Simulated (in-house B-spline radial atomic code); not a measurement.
# OLYP excitations of Rn IX (Rn8+)

Method: OLYP. Computed with an all-electron radial atomic-structure program (B-spline basis): linear response of the closed shell [Xe] 4f14 5d10 with the functional's adiabatic kernel; scalar-relativistic (spin-free one-electron X2C), finite nucleus, no spin-orbit coupling, no double excitations, S, P, D and F terms only; shells from n = 3 respond. Only terms of natural parity with L up to 3 were computed.

Spin-orbit coupling is strong here, so these LS terms don't match observed levels.

Command:
```bash
python run_td.py task.json out
```
Settings (radii: box in bohr, nucleus in fm):
```
Z                        86
electrons                78
configuration            [Xe] 4f14 5d10
hamiltonian              x2c
method                   optx,lyp
box_radius               11.59
rms_radius               5.6915
intervals                68
```

Run time, properties included: 3.4 s on 1 thread of AMD EPYC 9R14 (Zen 4), with other jobs on the host.

The lowest states, in the order of their Tamm-Dancoff energies; the method's threshold (minus the highest occupied level) is 147.01 eV. Labels give the largest channel, * marks a mixed state, and oscillator strengths are full-response dipole values. Semilocal kernels can invert the small singlet-triplet splittings of Rydberg terms. Energies in eV:

```json
{"state": "5d → 6s 3D", "full response": "34.36", "Tamm-Dancoff": "34.40", "oscillator strength": "-"}
{"state": "5d → 6s 1D", "full response": "35.69", "Tamm-Dancoff": "35.72", "oscillator strength": "-"}
{"state": "5d → 6p 3P", "full response": "54.33", "Tamm-Dancoff": "54.38", "oscillator strength": "-"}
{"state": "5d → 6p 3F", "full response": "54.56", "Tamm-Dancoff": "54.59", "oscillator strength": "-"}
{"state": "5d → 6p 1F", "full response": "55.35", "Tamm-Dancoff": "55.36", "oscillator strength": "-"}
{"state": "5d → 6p 1P", "full response": "56.62", "Tamm-Dancoff": "56.70", "oscillator strength": "1.14"}
{"state": "5d → 5f 3P", "full response": "?", "Tamm-Dancoff": "?", "oscillator strength": "-"}
{"state": "5d → 5f 3F", "full response": "71.45", "Tamm-Dancoff": "71.49", "oscillator strength": "-"}
{"state": "5d → 5f 1F", "full response": "73.65", "Tamm-Dancoff": "73.70", "oscillator strength": "-"}
{"state": "5d → 6d 3S", "full response": "78.37", "Tamm-Dancoff": "78.41", "oscillator strength": "-"}
{"state": "5d → 6d 3D", "full response": "78.70", "Tamm-Dancoff": "78.71", "oscillator strength": "-"}
{"state": "5d → 6d 1D", "full response": "79.40", "Tamm-Dancoff": "79.42", "oscillator strength": "-"}
{"state": "5d → 6d 1S", "full response": "?", "Tamm-Dancoff": "?", "oscillator strength": "-"}
{"state": "5d → 5f 1P", "full response": "83.61", "Tamm-Dancoff": "85.02", "oscillator strength": "7.97"}
{"state": "5d → 7s 3D", "full response": "86.27", "Tamm-Dancoff": "86.28", "oscillator strength": "-"}
{"state": "5d → 7s 1D", "full response": "86.64", "Tamm-Dancoff": "86.64", "oscillator strength": "-"}
```

Q: Where does 5d → 6d 1S lie?

A: At 84.40 eV in full response, 84.90 eV in Tamm-Dancoff.

Q: Where does 5d → 5f 3P lie?

A: At 70.39 eV in full response, 70.46 eV in Tamm-Dancoff.

Q: How large is the singlet-triplet splitting of 5d → 6s (D terms) in Tamm-Dancoff?

A: 1.32 eV, from the unrounded values.

Q: What polarisabilities and dispersion coefficient does the method give?

A: Dipole 1.512 bohr³, quadrupole 2.306 bohr⁵, C6 5.695 hartree·bohr⁶ for two such species.
